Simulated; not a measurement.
The rubidium ion Rb+, configuration [Ar] 3d9.5 4s2 4p6 5p0.5 (fractional occupations, a model configuration). Method: scalar-relativistic Kohn-Sham, PBE, spin-polarised, spherical densities, finite nucleus; open shells are filled with parallel spins first (spin-orbit coupling, left out, can overturn this in heavy ions); Fermi nuclear charge, rms radius 4.2036 fm; computed with a radial shooting solver on a logarithmic mesh with Libxc functionals.

Normalised radial functions P(r) = r R(r), r in bohr:

```
   r/bohr * 4p down, o 5p up (the largest magnitude, 0.869, reaches the edge; | marks zero, & curves that meet)
 0.002467                             &
 0.003317                             &
 0.004496                             &
 0.006045                             &
 0.008192                             &
  0.01101                             o*
  0.01493                             o*
  0.02007                             |o*
   0.0272                             |o *
  0.03657                             |o  *
  0.04956                             | o   *
  0.06663                             | o    *
  0.08958                             | o     *
   0.1214                             | o    *
   0.1632                             |o *
   0.2212                         *  o|
   0.2974                  *       o  |
   0.4031                *        o   |
    0.542                      *    o |
   0.7345                             | o    *
   0.9875                             |     o             *
    1.338                             |      o                   *
    1.799                             |  o                    *
    2.439                        o    |             *
    3.279                 o           |     *
    4.408              o              | *
    5.974                o            *
    8.032                     o       *
    10.89                          o  *
    14.64                             &
```

4p down: eigenvalue -25.725 eV, 2 radial nodes at r = 0.187, 0.635 bohr, <r> = 1.64 bohr, 90 % of the charge inside 2.47 bohr. 5p up: eigenvalue -5.225 eV, 3 radial nodes at r = 0.186, 0.622, 2.03 bohr, <r> = 5.29 bohr, 90 % of the charge inside 7.72 bohr.

Timing: the run behind this took 0.3 s on one thread (processor not recorded).
